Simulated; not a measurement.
A set of 12 reactions (ligand exchange), with CCSD(T)/CBS values in kJ/mol:

```csv
reaction,ΔE
`C[B](C)[AlH2]` + `[OH][GaH2]` → `[AlH2][O][GaH2]` + `CBC`,-193.3
`C/N=C\[Se][AlH2]` + `N[SiH2]F` → `F[SiH2][NH][AlH2]` + `C/N=C/[SeH]`,18.7
`BN(B)CC` + `CCCO` → `BOCCC` + `BNCC`,-51.3
`CB[Si](F)(F)F` + `CC(=O)O` → `CBOC(C)=O` + `F[SiH](F)F`,-136.1
`B[C@@H](F)[Si@@H](N)F` + `C=N` → `BN=C` + `N[SiH](F)CF`,-96.9
`[SiH3]CI` + `C[SiH2][AlH][OH]` → `C[SiH2][AlH][O][SiH3]` + `CI`,-108.9
`[GeH][Br]` + `[SiH3]N[SiH3]` → `[SiH3][N]([SiH3])[GeH]` + HBr,43.9
`C=[N][AlH][SiH3]` + `CN[SiH2]F` → `CN([SiH3])[SiH2]F` + `C=[N][AlH2]`,-41.4
`[CH3][GaH][B]1CS1` + `OCO` → `[CH3][GaH][O]CO` + `B1CS1`,-66.9
`Cl[SiH2][SiH](Cl)Cl` + `C=CNC` → `C=CN(C)[SiH2]Cl` + `Cl[SiH2]Cl`,-80.2
`CBCOC` + `[SiH3]N[SiH3]` → `CBN([SiH3])[SiH3]` + `COC`,-112.0
`[SiH3][Se][GeH3]` + `C=C[SiH2]S` → `C=C[SiH2][S][GeH3]` + `[SiH3][SeH]`,10.9
```

Program: an electronic-structure code. Geometries: PBE0-D4/def2-TZVP. ΔE: electronic, gas phase. CCSD(T)/CBS adds triple-zeta CCSD(T) − MP2 to the extrapolated MP2 energy (def2 sets, frozen cores). This one scheme is used for every species. Double bonds are as drawn, so ΔE can hold a change between cis and trans. Functionals use def2-TZVPP. B3LYP here is the variant with VWN-RPA as its local correlation; programs differ in this. def2 core potentials past Kr. For Br, Ga, Ge, I, Se outer-core shells are correlated without core-valence functions, which leaves a few kJ/mol of doubt a bond. Scalar relativity is left out up to krypton. Each species was taken in one conformer, which may not be the lowest. Close contacts that the SMILES don't draw, and that count in the energies: O···Ga 2.20 Å in `[CH3][GaH][O]CO`.

**Question.** Give the mean, mean absolute and largest difference (level minus CCSD(T)/CBS, kJ/mol) for: r2SCAN-D4, B3LYP-D4, ωB97M-V, B2PLYP, r2SCAN, B3LYP, HF/def2-TZVPP, MP2/def2-TZVPP, SCS-MP2/def2-TZVPP, CCSD/def2-TZVPP, SCS-MP2/def2-QZVPP, HF/CBS(def2), MP2/CBS(def2), CCSD/CBS(def2). (Best estimate.)

**Answer.** The calculation gave: 
```tsv
level	mean	mean absolute	largest
r2SCAN-D4	1.3	5.1	-10.8
B3LYP-D4	-0.4	4.9	-12.2
ωB97M-V	-0.7	3.0	8.7
B2PLYP	-1.9	5.5	11.0
r2SCAN	1.7	5.7	-11.6
B3LYP	1.6	9.6	23.3
HF/def2-TZVPP	-3.4	12.3	32.5
MP2/def2-TZVPP	-5.4	5.7	-12.1
SCS-MP2/def2-TZVPP	-6.0	6.1	-13.8
CCSD/def2-TZVPP	-2.1	2.9	-9.2
SCS-MP2/def2-QZVPP	-5.0	5.2	-12.8
HF/CBS(def2)	-4.5	13.2	32.0
MP2/CBS(def2)	-3.1	4.2	-10.3
CCSD/CBS(def2)	0.2	1.9	5.5
```

The largest T1 diagnostic in the set is 0.016, for `B1CS1` (customary mark 0.02).

CCSD(T)/CBS is a level of theory with its own doubt, and the functionals carry their triple-zeta basis error, so these figures describe this set and don't rank the functionals.

Wall times of runs on species here (2 to 15 atoms): PBE0-D4/def2-TZVPP single point (47 runs), 0.5 to 9.5 s each on 2 to 4 threads, plus one NVIDIA H100 GPU for 2 of the runs; B97M-V/def2-TZVPP single point (40 runs), 1.4 to 17 s each on 2 to 4 threads, plus one NVIDIA H100 GPU for 2 of the runs; MP2/def2-QZVPP single point (40 runs), 6 to 35 s each on 2 to 4 threads, plus one NVIDIA H100 GPU for 3 of the runs; PBE0-D4/def2-TZVP vibrational analysis (40 runs), 3.5 s to 3.7 min each on 2 to 4 threads, plus one NVIDIA H100 GPU for 3 of the runs. They ran on various AMD EPYC, Arm Neoverse and Intel Xeon processors (where recorded). Some hosts and some GPUs were shared with other jobs. The program was a development build.
